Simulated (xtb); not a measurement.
xtb input (GFN2-xTB):

```bash
xtb mol.xyz --gfn 2 --sp --chrg 0 --uhf 2
```
mol.xyz:
```
15

F     -2.66562461    -0.25989536     0.61891449
C     -1.52099583    -0.35208718    -0.13725476
C     -0.62795023    -1.51566396     0.31483191
C      0.82458309    -1.05002657     0.14419751
F      1.53596995    -1.85517778    -0.68018959
F      1.47402617    -1.01287857     1.33454533
C      0.74687818     0.39689293    -0.43705694
F      1.75400830     1.18693137    -0.05147842
F      0.73750499     0.32300522    -1.79214310
C     -0.64328672     0.89412868     0.02242028
F     -0.56827008     1.25470402     1.32665027
F     -1.07263255     1.95549188    -0.68702087
H     -1.81195422    -0.43423731    -1.18546488
H     -0.80962260    -1.70966514     1.37086440
H     -0.80863407    -2.42518839    -0.25173074
```

End of the output:

```
         :::::::::::::::::::::::::::::::::::::::::::::::::::::
         ::                     SUMMARY                     ::
         :::::::::::::::::::::::::::::::::::::::::::::::::::::
         :: total energy             -44.972818263403 Eh    ::
         :: gradient norm              0.358326896387 Eh/a0 ::
         :: HOMO-LUMO gap              0.990543870657 eV    ::
         ::.................................................::
         :: SCC energy               -45.151880973065 Eh    ::
         :: -> isotropic ES            0.078709778446 Eh    ::
         :: -> anisotropic ES          0.003507302512 Eh    ::
         :: -> anisotropic XC         -0.036296039103 Eh    ::
         :: -> dispersion             -0.011185104858 Eh    ::
         :: repulsion energy           0.179062709662 Eh    ::
         :: add. restraining           0.000000000000 Eh    ::
         :: total charge               0.000000000000 e     ::
         :::::::::::::::::::::::::::::::::::::::::::::::::::::

           -------------------------------------------------
          |                Property Printout                |
           -------------------------------------------------

    * Orbital Energies and Occupations

         #    Occupation            Energy/Eh            Energy/eV
      -------------------------------------------------------------
         1        2.0000           -0.9091510             -24.7393
       ...           ...                  ...                  ...
        25        2.0000           -0.5722789             -15.5725
        26        2.0000           -0.5682959             -15.4641
        27        2.0000           -0.5676394             -15.4463
        28        2.0000           -0.5659435             -15.4001
        29        2.0000           -0.5645600             -15.3625
        30        2.0000           -0.5561966             -15.1349
        31        2.0000           -0.5500330             -14.9672
        32        2.0000           -0.5462950             -14.8654
        33        2.0000           -0.5346551             -14.5487
        34        2.0000           -0.5185193             -14.1096
        35        1.9999           -0.5133131             -13.9680
        36        1.0001           -0.4953606             -13.4794
        37        1.0000           -0.1113062              -3.0288 (HOMO)
        38                         -0.0749044              -2.0383 (LUMO)
        39                         -0.0573966              -1.5618
        40                         -0.0411516              -1.1198
        41                         -0.0283885              -0.7725
        42                         -0.0057170              -0.1556
        43                          0.0043545               0.1185
        44                          0.0502004               1.3660
        45                          0.0590729               1.6075
        46                          0.0677927               1.8447
        47                          0.0991509               2.6980
        48                          0.1484559               4.0397
       ...                                ...                  ...
        51                          0.2274507               6.1892
      -------------------------------------------------------------
                  HL-Gap            0.0364018 Eh            0.9905 eV
             Fermi-level           -0.2987201 Eh           -8.1286 eV

     #   Z          covCN         q      C6AA      α(0)
     1   9 F        0.784    -0.183    11.066     3.929
     2   6 C        3.679     0.107    19.028     6.248
     3   6 C        3.817    -0.098    22.353     6.729
     4   6 C        3.530     0.294    17.136     6.084
     5   9 F        0.786    -0.177    10.999     3.918
     6   9 F        0.787    -0.184    11.073     3.931
     7   6 C        3.536     0.282    17.249     6.094
     8   9 F        0.786    -0.132    10.561     3.839
     9   9 F        0.787    -0.193    11.168     3.948
    10   6 C        3.539     0.295    17.041     6.053
    11   9 F        0.787    -0.170    10.929     3.905
    12   9 F        0.786    -0.151    10.743     3.872
    13   1 H        0.924     0.093     1.852     2.128
    14   1 H        0.925     0.104     1.747     2.067
    15   1 H        0.925     0.114     1.660     2.015

 Mol. C6AA /au·bohr⁶  :       2336.765511
 Mol. C8AA /au·bohr⁸  :      50175.809503
 Mol. α(0) /au        :         64.758522

Wiberg/Mayer (AO) data.
largest (>0.10) Wiberg bond orders for each atom

 ---------------------------------------------------------------------------
     #   Z sym  total        # sym  WBO       # sym  WBO       # sym  WBO
 ---------------------------------------------------------------------------
     1   9 F    1.156 --     2 C    0.861
     2   6 C    3.925 --     3 C    0.986    13 H    0.930    10 C    0.918
                             1 F    0.861
     3   6 C    3.969 --     2 C    0.986     4 C    0.955    14 H    0.941
                            15 H    0.925
     4   6 C    3.884 --     3 C    0.955     5 F    0.918     6 F    0.898
                             7 C    0.871
     5   9 F    1.149 --     4 C    0.918
     6   9 F    1.151 --     4 C    0.898
     7   6 C    3.848 --     8 F    0.965     4 C    0.871     9 F    0.867
                            10 C    0.861
     8   9 F    1.225 --     7 C    0.965
     9   9 F    1.164 --     7 C    0.867
    10   6 C    3.870 --    12 F    0.942     2 C    0.918    11 F    0.895
                             7 C    0.861
    11   9 F    1.188 --    10 C    0.895
    12   9 F    1.199 --    10 C    0.942
    13   1 H    0.991 --     2 C    0.930
    14   1 H    0.988 --     3 C    0.941
    15   1 H    0.986 --     3 C    0.925
 ---------------------------------------------------------------------------

Topologies differ in total number of bonds
Writing topology from bond orders to xtbtopo.mol

molecular dipole:
Note: The following floating-point exceptions are signalling: IEEE_UNDERFLOW_FLAG IEEE_DENORMAL
normal termination of xtb
                 x           y           z       tot (Debye)
 q only:       -0.668      -0.914      -0.231
   full:       -0.603      -0.852      -0.381       2.825
molecular quadrupole (traceless):
                xx          xy          yy          xz          yz          zz
 q only:       -3.381       4.458       3.329       2.661      -0.357       0.053
  q+dip:       -4.124       5.009       4.715       3.019      -0.836      -0.590
   full:       -3.726       4.830       4.562       2.990      -0.681      -0.836

           -------------------------------------------------
          | TOTAL ENERGY              -44.972818263403 Eh   |
          | GRADIENT NORM               0.358326896387 Eh/α |
          | HOMO-LUMO GAP               0.990543870657 eV   |
           -------------------------------------------------

------------------------------------------------------------------------
------------------------------------------------------------------------
 total:
 SCF:
```
